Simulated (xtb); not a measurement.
CH3O, charge -1, singlet, at a GFN2-xTB geometry (a state made from the parent by changing its charge); GFN2-xTB run with xtb 6.7.1.

Here is a job for xtb.
```
$ xtb mol.xyz --gfn 2 --chrg -1 --etemp 10000 --json

# file mol.xyz
5

C     -0.51390156     0.07626767     0.02223563
O      0.76449148    -0.11345749    -0.03307821
H     -1.00021609    -0.07494676     1.06091615
H     -0.87862308     1.13345583    -0.27366344
H     -1.15368332    -0.60845513    -0.65604075
```

The log (banner, timings and long lists left out):

```
   ID    Z sym.   atoms
    1    6 C      1
    2    8 O      2
    3    1 H      3-5

           -------------------------------------------------
          |                Calculation Setup                |
           -------------------------------------------------

           -------------------------------------------------
          |                 G F N 2 - x T B                 |
           -------------------------------------------------

          ...................................................
          :                      SETUP                      :
          :.................................................:
          :  # basis functions                  11          :
          :  # atomic orbitals                  11          :
          :  # shells                            7          :
          :  # electrons                        14          :
          :  max. iterations                   250          :
          :  Hamiltonian                  GFN2-xTB          :
          :  restarted?                      false          :
          :  GBSA solvation                  false          :
          :  PC potential                    false          :
          :  electronic temp.        10000.0000000     K    :
          :  accuracy                    1.0000000          :
          :  -> integral cutoff          0.2500000E+02      :
          :  -> integral neglect         0.1000000E-07      :
          :  -> SCF convergence          0.1000000E-05 Eh   :
          :  -> wf. convergence          0.1000000E-03 e    :
          :  Broyden damping             0.4000000          :
          :  net charge                         -1          :
          :  unpaired electrons                  0          :
          ...................................................

 iter      E             dE          RMSdq      gap      omega  full diag
   1     -7.8243582 -0.782436E+01  0.620E+00   12.74       0.0  T
   2     -7.9199359 -0.955777E-01  0.225E+00   10.65       1.0  T
   3     -7.9209292 -0.993296E-03  0.130E+00   10.71       1.0  T
   4     -7.9211628 -0.233586E-03  0.252E-01   10.65       1.0  T
   5     -7.9211795 -0.167905E-04  0.645E-02   10.80       1.0  T
   6     -7.9211956 -0.160873E-04  0.454E-02   10.74       1.0  T
   7     -7.9212011 -0.547233E-05  0.339E-03   10.75      13.2  T
   8     -7.9212011 -0.112640E-07  0.148E-03   10.75      30.2  T
   9     -7.9212011 -0.594847E-08  0.543E-05   10.76     823.6  T
  10     -7.9212011 -0.610445E-11  0.265E-05   10.76    1685.3  T

   *** convergence criteria satisfied after 10 iterations ***

         :::::::::::::::::::::::::::::::::::::::::::::::::::::
         ::                     SUMMARY                     ::
         :::::::::::::::::::::::::::::::::::::::::::::::::::::
         :: total energy              -7.872101479045 Eh    ::
         :: gradient norm              0.002555503699 Eh/a0 ::
         :: HOMO-LUMO gap             10.755442179882 eV    ::
         ::.................................................::
         :: SCC energy                -7.921201111390 Eh    ::
         :: -> isotropic ES            0.201753619304 Eh    ::
         :: -> anisotropic ES          0.001820402346 Eh    ::
         :: -> anisotropic XC         -0.004011732912 Eh    ::
         :: -> dispersion             -0.001773705501 Eh    ::
         :: repulsion energy           0.049099632345 Eh    ::
         :: add. restraining           0.000000000000 Eh    ::
         :: total charge              -1.000000000000 e     ::
         :::::::::::::::::::::::::::::::::::::::::::::::::::::

           -------------------------------------------------
          |                Property Printout                |
           -------------------------------------------------

    * Orbital Energies and Occupations

         #    Occupation            Energy/Eh            Energy/eV
      -------------------------------------------------------------
         1        2.0000           -0.3776579             -10.2766
         2        2.0000           -0.3387860              -9.2188
         3        2.0000           -0.2607608              -7.0957
         4        2.0000           -0.2607608              -7.0957
         5        1.9999           -0.2156895              -5.8692
         6        1.9965           -0.0855190              -2.3271
         7        1.9965           -0.0855190              -2.3271 (HOMO)
         8        0.0043            0.3097362               8.4284 (LUMO)
         9        0.0014            0.3465980               9.4314
        10        0.0014            0.3465980               9.4314
        11        0.0000            0.6113324              16.6352
      -------------------------------------------------------------
                  HL-Gap            0.3952552 Eh           10.7554 eV
             Fermi-level            0.1155935 Eh            3.1455 eV

     #   Z          covCN         q      C6AA      α(0)
     1   6 C        3.583     0.208    17.923     6.143
     2   8 O        0.855    -0.770    30.685     7.427
     3   1 H        0.909    -0.146     7.506     4.286
     4   1 H        0.909    -0.146     7.506     4.286
     5   1 H        0.909    -0.146     7.506     4.286

 Mol. C6AA /au·bohr⁶  :        321.435802
 Mol. C8AA /au·bohr⁸  :       5772.327194
 Mol. α(0) /au        :         26.427102

Wiberg/Mayer (AO) data.
largest (>0.10) Wiberg bond orders for each atom

 ---------------------------------------------------------------------------
     #   Z sym  total        # sym  WBO       # sym  WBO       # sym  WBO
 ---------------------------------------------------------------------------
     1   6 C    3.964 --     2 O    1.228     3 H    0.912     4 H    0.912
                             5 H    0.912
     2   8 O    1.416 --     1 C    1.228
     3   1 H    0.976 --     1 C    0.912
     4   1 H    0.976 --     1 C    0.912
     5   1 H    0.976 --     1 C    0.912
 ---------------------------------------------------------------------------

Topologies differ in total number of bonds
Writing topology from bond orders to xtbtopo.mol

molecular dipole:
                 x           y           z       tot (Debye)
 q only:       -0.476       0.071       0.021
   full:       -0.903       0.134       0.039       2.322
molecular quadrupole (traceless):
                xx          xy          yy          xz          yz          zz
 q only:       -2.154       0.485       1.044       0.142      -0.021       1.110
  q+dip:       -3.027       0.682       1.467       0.199      -0.030       1.560
   full:       -2.704       0.609       1.311       0.178      -0.026       1.393

           -------------------------------------------------
          | TOTAL ENERGY               -7.872101479045 Eh   |
          | GRADIENT NORM               0.002555503699 Eh/α |
          | HOMO-LUMO GAP              10.755442179882 eV   |
           -------------------------------------------------

normal termination of xtb
```
